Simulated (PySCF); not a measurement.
From computed data to an observable: chemical shift, span and skew from a shielding tensor

Ga2(mu-OMe)2(Cl)4 (C2H6Cl4Ga2O2), SMILES [Ga]([Cl])([O]C)[Cl].[Ga]([O]C)([Cl])[Cl] (of the two monomers; the molecule is their bridged dimer), neutral, multiplicity 1. Atoms are numbered in the order given.

```xyz
16

Ga     0.0000     0.0000     1.4579
Ga     0.0000     0.0000    -1.4579
O     -1.1228     0.5279     0.0000
C     -2.0767     1.5980     0.0000
H     -1.9258     2.2218     0.8937
H     -3.0952     1.1820     0.0000
H     -1.9258     2.2218    -0.8937
Cl     0.6200     1.7490     2.5268
Cl    -0.6200    -1.7490     2.5268
O      1.1228    -0.5279     0.0000
C      2.0767    -1.5980     0.0000
H      1.9258    -2.2218    -0.8937
H      1.9258    -2.2218     0.8937
H      3.0952    -1.1820     0.0000
Cl     0.6200     1.7490    -2.5268
Cl    -0.6200    -1.7490    -2.5268
```

The structure is a stationary point at r2SCAN-D4/def2-SVP. The isomer is the one that the SMILES or the coordinates give; other isomers of the formula were not compared. Other conformers were not sampled.

GIAO shieldings from PBE/pcSseg-1 in PySCF, non-relativistic, no solvent. The symmetric part of the tensor of C4 has the principal values 90.0, 95.9, 182.4 ppm. The same nucleus in TMS has σ = 182.0 ppm at this level (PySCF, at its B3LYP-D3(BJ)/def2-TZVP geometry). Without spin–orbit terms, shifts of atoms bonded to Cl or Br come out too high.

Q: Work out the isotropic shielding, the ¹³C shift against TMS, the span and the skew.

A: 
σ(iso) = (σ11 + σ22 + σ33)/3 = 122.8 ppm. δ = σ(ref) − σ(iso) = 182.0 − (122.8) = 59.2 ppm.
Span Ω = σ33 − σ11 = 92.4 ppm. Skew κ = 3(σ(iso) − σ22)/Ω = 0.87. Tumbling in solution averages the tensor to δ; in a static solid the shielding alone would spread this spin-1/2 line over Ω.
